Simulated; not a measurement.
Reactions of BBr$_{2}$HO, SMILES `OB(Br)Br`.

Gas-phase electronic energies from the program, PBE0-D4/def2-TZVP geometries. CBS: MP2 limit from def2 TZ/QZ plus the TZ coupled-cluster correction, frozen cores. This one scheme is used for every species. Functionals use def2-TZVPP. def2 core potentials past Kr. For Br, In outer-core shells are correlated without core-valence functions, which leaves a few kJ/mol of doubt a bond. Scalar relativity is left out up to krypton. One conformer a species, not always the lowest.

```tsv
reaction	PBE0-D4 (kJ/mol)	PBE-D4 (kJ/mol)	r2SCAN-D4 (kJ/mol)	ωB97M-V (kJ/mol)
`OB(Br)Br` + H₂ → `BrBBr` + H₂O	109	112	117	114
`OB(Br)Br` + `CN(C)[Si]Cl` → `CN(C)B(O)Br` + `Cl[Si]Br`	-60	-57	-57	-61
`OB(Br)Br` + CH₃OH → `COB(O)Br` + HBr	-60	-57	-65	-66
`OB(Br)Br` + H–F → `FB(Br)Br` + H₂O	2	0	-3	-1
`OB(Br)Br` + `C[CH2][In]([OH])[OH]` → `CCB(O)Br` + `[OH][In]([OH])[Br]`	-83	-73	-82	-85
`OB(Br)Br` + H–F → `OB(F)Br` + HBr	-66	-64	-74	-74
`OB(Br)Br` + `CC(C)O[SiH3]` → `OB(Br)O[SiH3]` + `CC(C)Br`	-89	-86	-92	-93
`OB(Br)Br` + `O[SiH3]` → `OB(Br)O[SiH3]` + HBr	-61	-57	-64	-67
`OB(Br)Br` + `[BH2][AlH][SiH3]` → `BB(O)Br` + `[SiH3][AlH][Br]`	-119	-115	-123	-123
`OB(Br)Br` + `COBCl` → `COB(O)Br` + `ClBBr`	5	7	4	5
```

(1) Give the CCSD(T)/CBS values in the same order. (Best estimate.)

Largest T1 diagnostic: 0.015, for `C[CH2][In]([OH])[OH]`.

## Answers

(1) Computed: 105, -57, -62, 2, -80, -62, -95, -63, -122, 4 kJ/mol.

Wall-clock times of runs on species here: PBE0-D4/def2-TZVP vibrational analysis (23 runs), 0.15 s to 4.1 min each. They ran on 2 to 4 threads of various AMD EPYC, Arm Neoverse and Intel Xeon processors (where recorded), plus one NVIDIA H100 GPU for one of the runs. Some shared hosts and GPUs; development build.
